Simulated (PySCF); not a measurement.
Screening by computed properties: pick the candidate that meets the target.

Each SMILES stands for a single optimised conformer of the isolated species, non-relativistic unless stated; the electronic structure was computed with PySCF and density fitting.

Dipoles, sizes and rotational constants follow the conformer. The torsions of the flexible species, by atom-mapped SMILES:
- `[CH2:1]=[C:2]([O:3][SiH3:4])[C@H:5]([CH3:6])[F:7]`: C1–C2–O3–Si4 -1°, C1–C2–C5–C6 116°
- `[F:1][C:2]([F:3])([F:4])[CH2:5][CH:6]1[CH2:7][GeH2:8][CH2:9]1`: F1–C2–C5–C6 -63°, C2–C5–C6–C7 68°
- `[CH3:1][O:2][Si@@H:3]1[CH2:4][CH2:5][C@@H:6]1[F:7]`: C1–O2–Si3–C4 148°
- `[CH3:1][SiH2:2][CH:3]=[O:4]`: C1–Si2–C3–O4 -1°
- `[F:1][C:2]([F:3])([F:4])[GeH2:5][CH:6]1[CH2:7][CH2:8][CH2:9]1`: F1–C2–Ge5–C6 -56°, C2–Ge5–C6–C7 -166°

The conformers of `FC(F)(F)[C@@H]1CC[CH2][GeH2]1` and `F[C@H]1C[SiH2]CCO1` aren't listed.

Question: Wanted: lowest triplet excitation (Tamm–Dancoff) above 6 eV (TDA B3LYP/def2-SVPD) and smallest rotational constant below 2 GHz (PBE0-D3(BJ)/def2-SVP), at PBE0-D3(BJ)/def2-SVP geometries. Which candidate meets both?
A. `C[SiH2]C=O`
B. `FC(F)(F)CC1[CH2][GeH2][CH2]1`
C. `CO[Si@@H]1CC[C@@H]1F`
D. `C=C(O[SiH3])[C@H](C)F`

Answer: B. Computed values:
```csv
species,lowest triplet excitation (Tamm–Dancoff),smallest rotational constant
C[SiH2]C=O,2.57 eV,3.029 GHz
C=C(O[SiH3])[C@H](C)F,4.38 eV,0.998 GHz
CO[Si@@H]1CC[C@@H]1F,5.95 eV,1.375 GHz
FC(F)(F)CC1[CH2][GeH2][CH2]1,6.16 eV,0.436 GHz
```

Question: Wanted: vertical ionisation energy below 9.3 eV (ΔSCF B3LYP/def2-SVPD) and HOMO–LUMO gap below 7.85 eV (B3LYP/def2-SVPD), at PBE0-D3(BJ)/def2-SVP geometries. Which candidate meets both?
A. `FC(F)(F)[C@@H]1CC[CH2][GeH2]1`
B. `F[C@H]1C[SiH2]CCO1`
C. `CO[Si@@H]1CC[C@@H]1F`
D. `C=C(O[SiH3])[C@H](C)F`
E. `FC(F)(F)CC1[CH2][GeH2][CH2]1`

Answer: D. Computed values:
```csv
species,vertical ionisation energy,HOMO–LUMO gap
C=C(O[SiH3])[C@H](C)F,9.07 eV,6.61 eV
CO[Si@@H]1CC[C@@H]1F,9.44 eV,7.37 eV
F[C@H]1C[SiH2]CCO1,9.90 eV,7.91 eV
FC(F)(F)CC1[CH2][GeH2][CH2]1,10.03 eV,7.79 eV
FC(F)(F)[C@@H]1CC[CH2][GeH2]1,10.26 eV,8.19 eV
```

Question: Wanted: electronic spatial extent ⟨r²⟩ about the centre of nuclear charge below 1000 bohr² (B3LYP/def2-SVPD) and HOMO energy above -8 eV (B3LYP/def2-SVPD), at PBE0-D3(BJ)/def2-SVP geometries. Which candidate meets both?
A. `C=C(O[SiH3])[C@H](C)F`
B. `CO[Si@@H]1CC[C@@H]1F`
C. `F[C](F)(F)[GeH2][CH]1CCC1`
D. `FC(F)(F)CC1[CH2][GeH2][CH2]1`

Answer: B. Computed values:
```csv
species,electronic spatial extent ⟨r²⟩ about the centre of nuclear charge,HOMO energy
CO[Si@@H]1CC[C@@H]1F,941 bohr²,-7.34 eV
C=C(O[SiH3])[C@H](C)F,1168 bohr²,-6.82 eV
F[C](F)(F)[GeH2][CH]1CCC1,1748 bohr²,-8.07 eV
FC(F)(F)CC1[CH2][GeH2][CH2]1,2266 bohr²,-7.88 eV
```

Question: Wanted: static isotropic polarisability between 70 au and 80 au (B3LYP/def2-SVPD) and lowest singlet excitation below 7 eV (TDDFT B3LYP/def2-SVPD), at PBE0-D3(BJ)/def2-SVP geometries. Which candidate meets both?
A. `C1[C@H](F)[Si@@H](C1)OC`
B. `FC(F)(F)[C@@H]1CC[CH2][GeH2]1`
C. `FC(F)(F)CC1[CH2][GeH2][CH2]1`
D. `C=C(O[SiH3])[C@H](C)F`
E. `C[SiH2]C=O`

Answer: A. Computed values:
```
                      species  static isotropic polarisability  lowest singlet excitation
                   C[SiH2]C=O                          57.1 au                    3.25 eV
      C1[C@H](F)[Si@@H](C1)OC                          76.9 au                    6.29 eV
        C=C(O[SiH3])[C@H](C)F                          81.3 au                    5.69 eV
FC(F)(F)[C@@H]1CC[CH2][GeH2]1                          89.5 au                    7.29 eV
 FC(F)(F)CC1[CH2][GeH2][CH2]1                          92.4 au                    6.92 eV
```

Wall time of the runs with 10 to 18 atoms in the input: PBE0-D3(BJ)/def2-SVP geometry optimisation (4 runs), 14 s to 7.4 min each; TDDFT B3LYP/def2-SVPD (7 runs), 26 s to 14 min each. They ran on one thread of various Arm Neoverse and Intel Xeon processors (where recorded). This isn't a like-for-like benchmark. Some hosts were shared with other jobs, which can slow a run.
